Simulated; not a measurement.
Calculated with an electronic-structure code (gas phase, PBE0-D4/def2-TZVP geometries, no zero-point term in ΔE). CBS: MP2 limit from def2 TZ/QZ plus the TZ coupled-cluster correction, frozen cores. This one scheme is used for every species. DFT in def2-TZVPP. Scalar relativity is left out up to krypton. One conformer a species, not always the lowest.

`S[CH2][ZnH]` + CH₃SH → `CS[CH2][ZnH]` + H₂S  (substitution at a C–S bond)

`S[CH2][ZnH]`:

```xyz
7

S     1.146   -1.128   -0.678
C     0.568    0.178    0.452
Zn   -1.364    0.346    0.248
H     0.588   -0.683   -1.815
H     1.156    1.086    0.319
H     0.791   -0.209    1.450
H    -2.884    0.410    0.024
```

CH₃SH:

Z-matrix (Å, degrees):
```
C
S 1 1.806
H 1 1.089 2 111.5
H 1 1.089 2 111.5 3 -123.8
H 1 1.090 2 106.2 3 118.1
H 2 1.342 1 97.1 3 61.9
```

`CS[CH2][ZnH]`:

Cartesian coordinates in Å:
```
C -1.338 0.758 -0.322
S 0.354 1.132 -0.791
C 1.253 0.141 0.427
Zn 0.893 -1.745 0.057
H -1.541 1.078 0.702
H -1.992 1.310 -0.997
H -1.564 -0.309 -0.418
H 2.311 0.346 0.241
H 1.032 0.493 1.438
H 0.592 -3.204 -0.338
```

H₂S:

Z-matrix (Å, degrees):
```
S
H 1 1.341
H 1 1.341 2 92.3
```

**Question.** Is it downhill or uphill in electronic energy at CCSD(T)/CBS, and by how much? (An estimate is asked.)

**Answer.** The calculation gave: Downhill: ΔE = -2.8 kcal/mol.

**Question.** What do these levels give: LDA (SPW92), BLYP-D4, r2SCAN0-D4, BHLYP, CCSD(T)/def2-SVP, CCSD(T)/def2-TZVPP? (Estimate.)

**Answer.** Computed: LDA (SPW92) -3.4, BLYP-D4 -2.8, r2SCAN0-D4 -2.6, BHLYP -1.3, CCSD(T)/def2-SVP -3.1, CCSD(T)/def2-TZVPP -2.7 kcal/mol.

Largest T1 diagnostic among the species: 0.014.

The D4 term adds −1.2 kcal/mol with B3LYP and −0.7 kcal/mol with PBE0; it sums over pairs of atoms, weighted by their polarisabilities, and B3LYP, whose exchange is more repulsive, gets the larger term. In def2-TZVPP, CCSD(T) changes the Hartree–Fock value by −2.1 kcal/mol (the triples alone add −0.4 kcal/mol) and MP2 by −2.5 kcal/mol. Leaving LDA and LC-ωPBE aside and taking each functional with its dispersion term where it has one, the values, not all of them listed here, spread over 1.1 kcal/mol, from revPBE-D4 to B2PLYP. LDA lies −1.4 kcal/mol from PBE without D4.

B3LYP here is the variant with VWN-RPA as its local correlation; programs differ in this.

Wall-clock times of runs on species here (3 to 10 atoms): CCSD(T)/def2-SVP single point (2 runs), 0.15 to 0.2 s each; CCSD(T)/def2-TZVPP single point (2 runs), 0.3 to 1.4 s each; PBE-D4/def2-TZVPP single point (4 runs), 0.2 to 3.1 s each; r2SCAN0-D4/def2-TZVPP single point (4 runs), 0.55 to 7.5 s each; LC-wPBE/def2-TZVPP single point (3 runs), 0.4 to 3.4 s each; PBE0-D4/def2-TZVP vibrational analysis (4 runs), 2.9 s to 1.9 min each. They ran on 2 to 4 threads of various Arm Neoverse and Intel Xeon processors (where recorded). Some hosts were shared with other jobs. The program was a development build.
